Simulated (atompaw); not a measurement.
Pa (Z = 91): one change to a PAW (atompaw) potential, before and after

```
Element                 : protactinium (Pa)
Generator               : atompaw 4.2.0.5
Type                    : PAW
Functional              : PBE
Relativity              : scalar-relativistic
Frozen core             : [Xe] 4f14 5d10
Valence charge          : 13
Reference configuration : 5f2 6s2 6p6 6d1 7s1.75 7p0.25
Partial waves           : 6s (bound): rc 1.95 bohr; 7s (bound): rc 3.00 bohr; 6p (bound): rc 2.35 bohr; 7p (bound): rc 2.90 bohr; 6d (bound): rc 3.00 bohr; 6d channel at 0.2 Ry: rc 3.00 bohr; 5f (bound): rc 1.15 bohr; 5f channel at 0.2 Ry: rc 3.00 bohr
Local potential         : troulliermartins scheme with l = 4 at 0 Ry, radius 2.80 bohr
Core correction         : smooth core density matched at 1.55 bohr
Augmentation charge     : sinc compensation charge, radius 2.65 bohr; PAW radius 3.00 bohr; waves and projectors: custom rrkj gramschmidtortho
```

All-electron outer shells of the reference configuration (PBE, scalar-relativistic, ld1.x):

| shell | level (eV) | outermost node (bohr) | outermost maximum (bohr) |
| --- | --- | --- | --- |
| 5p | -197.26 | 0.41 | 0.71 |
| 5d | -93.45 | 0.43 | 0.82 |
| 6s | -46.03 | 0.80 | 1.39 |
| 6p | -22.75 | 0.91 | 1.65 |
| 7s | -4.38 | 1.79 | 3.54 |
| 5f | -2.69 | 0.45 | 1.11 |
| 6d | -2.64 | 1.10 | 2.46 |
| 7p | -1.34 | 2.27 | 5.02 |

Change: all radii scaled by about 1.09 (s 2.12, p 2.56, d 3.26, f 1.26 bohr); local potential troulliermartins scheme with l = 4 at 0 Ry, radius 3.04 bohr; augmentation sinc compensation charge, radius 2.88 bohr; PAW radius 3.26 bohr; waves and projectors: custom rrkj gramschmidtortho; core correction smooth core density matched at 1.68 bohr.

Cutoffs: the cutoffs (Ry, on a coarse ladder) from which the occupation-weighted sum of valence levels, in a spherical-Bessel basis at the reference potential, stays within 10 and 1 mRy of its value at 400 Ry; they do not see the model core or the augmentation charge, which bear on the density cutoff.

**Question.** What does the change do?

**Answer.** The potential gets softer (90 Ry and 160 Ry → 80 Ry and 120 Ry); neither file shows a bound ghost. A larger radius leaves more room for a smooth pseudo-wave, so fewer plane waves are needed.

```tsv
quantity	base	changed
cutoff, loose	90 Ry	80 Ry
cutoff, tight	160 Ry	120 Ry
loose cutoff by channel (10 mRy a level)	s 10 Ry, p 10 Ry, d 8 Ry, f 90 Ry	s 10 Ry, p 10 Ry, d 8 Ry, f 80 Ry
bound ghosts	none	none
lowest overlap eigenvalue by channel	s 0.36, p 0.11, d 0.93, f 0.34	s 0.31, p 0.05, d 0.91, f 0.07
```

 The cutoffs see the waves, projectors and local potential, not the compensation charge or the core.

Two timed runs behind this took 11 s of wall time each, on one thread (processor not recorded).
